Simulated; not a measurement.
Isolated molecules relaxed with PBE0-D4/def2-TZVP; ΔE leaves out vibrations. CCSD(T)/CBS is the MP2 limit (def2-TZVPP, def2-QZVPP) plus CCSD(T) − MP2 in def2-TZVPP, frozen cores. DFT in def2-TZVPP. B3LYP here is the variant with VWN-RPA as its local correlation; programs differ in this. Each species was taken in one conformer, which may not be the lowest.

Reaction (redistribution): `C[O][AlH][Cl]` + `O=C1C[SiH]1[SiH2]O` → `C[O][Al]([OH])[Cl]` + `O=C1C[SiH]1[SiH3]`

```
             level  ΔE (eV)
          B3LYP-D4    -0.52
            B2PLYP    -0.54
            r2SCAN    -0.57
CCSD(T)/def2-TZVPP    -0.56
```

Problem. What does CCSD(T)/CBS give? (Estimate.)

Solution. The calculation gave: -0.54 eV. The listed levels differ from it by 0.02, 0.00, -0.03, -0.02 eV.

Largest T1 diagnostic among the species: 0.017.

In def2-TZVPP, CCSD(T) changes the Hartree–Fock value by −0.07 eV (the triples alone add −0.00 eV) and MP2 changes it by −0.08 eV.

CCSD(T)/CBS has its own doubt, a few kJ/mol and more with outer-core shells, so smaller differences from it don't rank the levels.

Wall times of runs on species here (8 to 12 atoms): PBE0-D4/def2-TZVPP single point (4 runs), 2 to 3.8 s each; PBE0-D4/def2-TZVP vibrational analysis (3 runs), 86 s to 2.8 min each. They ran on 2 to 4 threads of Arm Neoverse V2 or Intel Xeon at 2.6 GHz (where recorded). Some hosts were shared with other jobs. The program was a development build.
